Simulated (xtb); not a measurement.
F2OTa (SMILES [O]=[Ta+]([F])[F]), charge +1, singlet, at a GFN2-xTB geometry (such geometries of metal compounds can be far from the true shape) (the multiplicity is a formal guess).

xtb was given this input:
```
$ xtb mol.xyz --gfn 2 --chrg 1 --alpb water --json

# file mol.xyz
4

Ta     0.11123795     0.17488120     0.06889468
O      1.32045398    -0.96533351    -0.49187575
F     -0.96211147    -0.84678775     1.25488391
F     -1.11388880     0.28638115    -1.37647346
```

What does this run give for the HOMO-LUMO gap, partial charges in atom order, total energy?


The HOMO-LUMO gap is 2.11 eV. The partial charges in atom order comes out as Ta1 1.66, O2 -0.26, F3 -0.20, F4 -0.20 and the total energy is -15.1090 Eh.
